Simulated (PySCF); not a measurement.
Hf(C5H4Cl)Cl3, C5H4Cl4Hf (singlet state).
Cartesian coordinates in Å at the PBE0-D3(BJ)/def2-SVP level; atoms count from 1:
```xyz
14
C5H4Cl4Hf angstrom
Hf     0.0738    0.0294   -1.3554
C      0.5295   -0.9860    0.8950
Cl     1.4067   -2.4581    0.9462
C     -0.8774   -0.8740    0.7806
C     -1.1835    0.5081    0.7398
C      0.0290    1.2356    0.8233
C      1.0982    0.3112    0.9150
H     -1.5767   -1.7059    0.7274
H     -2.1799    0.9369    0.6378
H      0.1258    2.3206    0.7983
H      2.1602    0.5381    0.9837
Cl     2.2940    0.0444   -2.1335
Cl    -0.9557    1.8866   -2.3623
Cl    -0.9633   -1.8307   -2.3527
```

Theory: PBE0-D3(BJ)/def2-SVP geometry optimisation, gas phase, def2 core potentials past Kr (PySCF 2.14.0).

Question: Which atoms are bound to Hf1, and at what distances?

Answer: 8 atoms: Cl13 2.350 Å, Cl14 2.352 Å, Cl12 2.353 Å, C5 2.490 Å, C6 2.491 Å, C4 2.507 Å, C7 2.507 Å, C2 2.511 Å. The nearest atom not counted as bound is H9, at 3.14 Å (others tie with it).

Question: List the angles at Hf1, the widest 15.

Answer: 
| angle | degrees | distance of the outer atoms (Å) |
| --- | --- | --- |
| C2–Hf1–Cl13 | 141.6 | 4.59 |
| C5–Hf1–Cl12 | 138.9 | 4.53 |
| C6–Hf1–Cl14 | 138.3 | 4.52 |
| C7–Hf1–Cl14 | 130.8 | 4.42 |
| C4–Hf1–Cl12 | 130.0 | 4.40 |
| C4–Hf1–Cl13 | 118.9 | 4.18 |
| C7–Hf1–Cl13 | 118.6 | 4.18 |
| C6–Hf1–Cl12 | 107.6 | 3.91 |
| C5–Hf1–Cl14 | 106.6 | 3.88 |
| Cl12–Hf1–Cl14 | 106.3 | 3.76 |
| Cl12–Hf1–Cl13 | 105.5 | 3.74 |
| Cl13–Hf1–Cl14 | 104.5 | 3.72 |
| C2–Hf1–Cl14 | 98.1 | 3.67 |
| C2–Hf1–Cl12 | 97.3 | 3.65 |
| C5–Hf1–Cl13 | 89.3 | 3.40 |

Question: Describe the arrangement about Hf1 in numbers.

Answer: Angles from 32.8° to 141.6°. Some of the bound atoms are bonded to each other. The Hf–C distances aren't all alike: 2.490 to 2.511 Å.

Question: What are the other bond lengths?

Answer: C2–Cl3 1.714 Å; C2–C4, C2–C7 1.416 Å; C4–C5, C6–C7 1.416 Å; C5–C6 1.417 Å. (A selection.)

Question: Give some angles away from the centre.

Answer: Hf1–C2–Cl3 117.8°, Hf1–C2–C4 73.5°, Cl3–C2–C4 125.4°, C4–C2–C7 109.1°, Hf1–C4–C2 73.8°, Hf1–C4–C5 72.9°, C2–C4–C5 107.1°, Hf1–C5–C4 74.2°, Hf1–C5–C6 73.5°, C4–C5–C6 108.3°.

Question: What are the rotational constants (commonest isotopes, rigid rotor)?

Answer: A = 764.1, B = 485.6, C = 462.7 MHz: an asymmetric top.

Charge 0, singlet. Whether it is a minimum is left open (no frequencies).

Cost: the PBE0-D3(BJ)/def2-SVP geometry optimisation behind this (14 atoms in its input) took 4.6 min of wall time on one thread of Intel Xeon 6975P-C, with a peak memory of 1.1 GiB. The host was shared with other jobs, which can slow a run.
